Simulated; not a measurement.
Values are calculated unless marked as measured or tabulated.
Kinetic energies: the exact non-interacting value of the Kohn-Sham orbitals and orbital-free approximations, as 100 (|E| - |E exact|)/|E exact|, negative where the magnitude is too small. Species: In+ [Kr] 4d10 5s2; Cu [Ar] 3d10 4s1; Ac3+ [Rn]; Lr2+ [Rn] 5f14 7s1. Level of theory: non-relativistic Kohn-Sham, exchange-only LDA, spin-polarised, spherical densities, point nucleus (a radial shooting solver on a logarithmic mesh with Libxc functionals). Every spin shell is full or empty, so the densities are truly spherical. Functionals are evaluated on that one density, not self-consistently.

\begin{tabular}{lrrrr}
functional & In+ & Cu & Ac3+ & Lr2+ \\ \hline
exact (hartree) & 5732.47 & 1635.24 & 23706.0 & 33539.8 \\
Thomas-Fermi & -5.32 & -6.47 & -4.45 & -4.24 \\
von Weizsacker & -58.20 & -50.13 & -65.86 & -67.51 \\
TF + vW & +36.47 & +43.41 & +29.69 & +28.24 \\
TF + vW/5 & +3.04 & +3.51 & +2.38 & +2.25 \\
LC94 & +0.07 & -0.16 & +0.04 & +0.04 \\
APBEK & +0.12 & -0.07 & +0.06 & +0.05 \\
Thakkar & -0.56 & -0.59 & -0.80 & -0.84 \\
Pearson & -0.92 & -1.36 & -0.79 & -0.76 \\
LKT & +19.31 & +23.58 & +15.29 & +14.47 \\
Ernzerhof & -0.40 & -0.53 & -0.46 & -0.45 \\
\end{tabular}

Time and hardware: 4 timed runs behind this took 0.27 to 0.51 s of wall time each, on one thread (processor not recorded).
